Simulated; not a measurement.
`[AlH2][CH2][SiH2][SeH]` + `[OH][Al]([F])[F]` → `F[SiH2][CH2][AlH2]` + `[OH][Al]([F])[SeH]`  (redistribution)

Program: an electronic-structure code. Geometries: PBE0-D4/def2-TZVP. ΔE: electronic, gas phase. CCSD(T)/CBS is the MP2 limit (def2-TZVPP, def2-QZVPP) plus CCSD(T) − MP2 in def2-TZVPP, frozen cores. Functionals use def2-TZVPP. B3LYP here is the variant with VWN-RPA as its local correlation; programs differ in this. For Se outer-core shells are correlated without core-valence functions, which leaves a few kJ/mol of doubt a bond. Scalar relativity is left out up to krypton. Each species was taken in one conformer, which may not be the lowest. Close contacts that the SMILES don't draw, and that count in the energies: Se···Al 2.70 Å in `[AlH2][CH2][SiH2][SeH]`.

CCSD(T)/CBS gives +0.25 eV.

**Question.** Another level gave +0.08 eV. Which?
A. ωB97X-V/def2-TZVPP
B. r2SCAN/def2-TZVPP
C. B3LYP/def2-TZVPP
D. revPBE-D4/def2-TZVPP

**Answer.** C. B3LYP 0.08, r2SCAN 0.25, ωB97X-V 0.20, revPBE-D4 0.37 eV.

**Question.** What do rigid-rotor, harmonic-oscillator terms from PBE0-D4/def2-TZVP frequencies (298.15 K, 1 bar) make of the CCSD(T)/CBS value? (Estimate.)

**Answer.** The calculation gave: ΔZPE = -0.02 eV, ΔH = +0.25 eV, ΔS = 30 J/(mol·K), ΔG = +0.16 eV.

Largest T1 diagnostic among the species: 0.013.

Leaving LDA and LC-ωPBE aside and taking each functional with its dispersion term where it has one, the values, not all of them listed here, spread over 0.23 eV, from CAM-B3LYP-D4 to revPBE-D4. LDA lies +0.10 eV from PBE without D4. From BLYP to BHLYP (50 % exact exchange), in def2-TZVPP and without D4, ΔE moves by −0.04 eV. In def2-TZVPP, CCSD(T) changes the Hartree–Fock value by +0.35 eV (the triples alone add +0.05 eV) and MP2 changes it by +0.40 eV.

CCSD(T)/CBS has its own doubt, a few kJ/mol and more with outer-core shells, so smaller differences from it don't rank the levels.

Wall times of runs on species here (5 to 11 atoms): revPBE-D4/def2-TZVPP single point (4 runs), 0.85 to 3.5 s each; PBE0-D4/def2-TZVPP single point (4 runs), 1.2 to 5.5 s each; CAM-B3LYP-D4/def2-TZVPP single point (4 runs), 1.7 to 6.5 s each; wB97X-V/def2-TZVPP single point (4 runs), 3.5 to 16 s each; PBE0-D4/def2-TZVP relaxation (4 runs), 12 to 53 s each; PBE0-D4/def2-TZVP vibrational analysis (4 runs), 28 s to 3.2 min each. They ran on 2 to 4 threads of various AMD EPYC and Arm Neoverse processors (where recorded). Some hosts were shared with other jobs. The program was a development build.
